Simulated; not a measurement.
Neutral darmstadtium, configuration [Rn] 5f14 6d9 7s1 (a chosen configuration; the ground configuration is not known).

All-electron calculation, scalar-relativistic Kohn-Sham, OLYP, spin-polarised, spherical densities, point nucleus; open shells are filled with parallel spins first (spin-orbit coupling, left out, can overturn this in heavy ions). Program: a radial shooting solver on a logarithmic mesh with Libxc functionals.

Energy parts (eV):
part                       energy
total                 -1219474.61
kinetic                1615205.88
electron-nucleus      -3252949.95
Hartree                 436629.61
exchange-correlation    -18360.14

Orbitals (lengths in bohr, moments of r in powers of bohr; r(max) is where P^2 peaks):
| orbital | occ. | eigenvalue (eV) | <r^4> | <r^2> | r(max) | <r> |
|---|---|---|---|---|---|---|
| 1s up | 1 | -184210.1 | 6.833e-08 | 0.0001479 | 0.005465 | 0.01007 |
| 1s down | 1 | -184210.1 | 6.833e-08 | 0.0001479 | 0.005465 | 0.01007 |
| 2s up | 1 | -37184.94 | 8.431e-06 | 0.002160 | 0.03531 | 0.04236 |
| 2s down | 1 | -37184.90 | 8.431e-06 | 0.002160 | 0.03531 | 0.04236 |
| 2p up | 3 | -28092.90 | 0.00001010 | 0.002233 | 0.03265 | 0.04256 |
| 2p down | 3 | -28092.86 | 0.00001010 | 0.002233 | 0.03265 | 0.04256 |
| 3s up | 1 | -9905.795 | 0.0003006 | 0.01406 | 0.1021 | 0.1106 |
| 3s down | 1 | -9905.773 | 0.0003006 | 0.01406 | 0.1021 | 0.1106 |
| 3p up | 3 | -7478.688 | 0.0004420 | 0.01680 | 0.1106 | 0.1202 |
| 3p down | 3 | -7478.667 | 0.0004420 | 0.01680 | 0.1106 | 0.1202 |
| 3d up | 5 | -5991.152 | 0.0003547 | 0.01431 | 0.09149 | 0.1107 |
| 3d down | 5 | -5991.123 | 0.0003547 | 0.01431 | 0.09149 | 0.1107 |
| 4s up | 1 | -2794.197 | 0.005644 | 0.06294 | 0.2265 | 0.2361 |
| 4s down | 1 | -2794.162 | 0.005644 | 0.06294 | 0.2265 | 0.2361 |
| 4p up | 3 | -2010.237 | 0.009131 | 0.07953 | 0.2531 | 0.2647 |
| 4p down | 3 | -2010.202 | 0.009131 | 0.07953 | 0.2531 | 0.2647 |
| 4d up | 5 | -1443.842 | 0.01111 | 0.08574 | 0.2558 | 0.2732 |
| 4d down | 5 | -1443.801 | 0.01111 | 0.08574 | 0.2558 | 0.2732 |
| 4f up | 7 | -909.5770 | 0.01023 | 0.07791 | 0.2158 | 0.2599 |
| 4f down | 7 | -909.5383 | 0.01023 | 0.07791 | 0.2158 | 0.2599 |
| 5s up | 1 | -706.4292 | 0.08302 | 0.2447 | 0.4525 | 0.4678 |
| 5s down | 1 | -706.3536 | 0.08302 | 0.2447 | 0.4525 | 0.4678 |
| 5p up | 3 | -447.5399 | 0.1525 | 0.3291 | 0.5184 | 0.5416 |
| 5p down | 3 | -447.4704 | 0.1524 | 0.3291 | 0.5184 | 0.5416 |
| 5d up | 5 | -243.2670 | 0.2666 | 0.4260 | 0.5712 | 0.6132 |
| 5d down | 5 | -243.1933 | 0.2664 | 0.4259 | 0.5712 | 0.6132 |
| 6s up | 1 | -119.7320 | 1.550 | 1.048 | 0.9063 | 0.9699 |
| 6s down | 1 | -119.5072 | 1.541 | 1.046 | 0.9060 | 0.9688 |
| 5f up | 7 | -55.9979 | 0.7501 | 0.6595 | 0.6390 | 0.7511 |
| 5f down | 7 | -55.8727 | 0.7431 | 0.6576 | 0.6389 | 0.7502 |
| 6p up | 3 | -52.8840 | 4.255 | 1.699 | 1.109 | 1.230 |
| 6p down | 3 | -52.4014 | 4.173 | 1.685 | 1.107 | 1.226 |
| 7s up | 1 | -8.3311 | 97.17 | 7.730 | 2.197 | 2.604 |
| 7s down | 0 | -7.1485 | 116.6 | 8.294 | 2.196 | 2.683 |
| 6d up | 5 | -5.9706 | 38.54 | 4.423 | 1.496 | 1.929 |
| 6d down | 4 | -4.9619 | 42.62 | 4.506 | 1.483 | 1.936 |

The highest occupied level is 6d down at -4.962 eV. The configuration is held as typed, so some empty levels lie below it. The density falls to 0.001 e/bohr^3 at r = 4.41 bohr. Summed over all electrons, <r^2> = 78.90 bohr^2, which gives a Langevin (diamagnetic) susceptibility term of -62.5 x 10^-6 cm^3/mol.

Cost: the run behind this needed 0.47 s on one thread (processor not recorded).
